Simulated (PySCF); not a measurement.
Cost against size for one kind of job: delta-SCF UKS SCAN, pcX-2 on the ionised atom, pcseg-1 elsewhere, spin-free X2C (PySCF). Hardware: Arm Neoverse V1, one thread, shared host. Times come from a shared host and carry two figures at best.

```
           species (SMILES)  atoms  electrons  basis functions  SCF cycles  core holes  wall time
             [H][Si](F)(F)F      5         42              107          38           3      5.0 s
                 F[SiH](F)F      5         42              107          39           3          ?
        [H][Si]([H])([H])NC     10         34              123          53           4          ?
                    CSC1CC1     13         48              156          79           5       34 s
[CH3][Ge]([CH3])([CH3])[Br]     14         94              172          17           1       11 s
                C=CC1CCCCC1     22         62              213         111           6          ?
```

Q: Estimate the withheld figures.

A: `F[SiH](F)F`: 5.6 s; `[H][Si]([H])([H])NC`: 12 s; `C=CC1CCCCC1`: 2.9 min.

Q: With all rows, how does the wall time grow with the number of basis functions N?

A: A straight line through log(time) against log(N) has slope 4.2 between N = 107 and 213, and the rows scatter about it by a factor of about 2.1 (standard error of the fit). This is a fit to these rows, whose iteration counts differ, not the method's formal scaling.

Q: Which species took longest, and how many times the shortest run?

A: `C=CC1CCCCC1`, at 2.9 min: about 35 times the shortest (5.0 s).
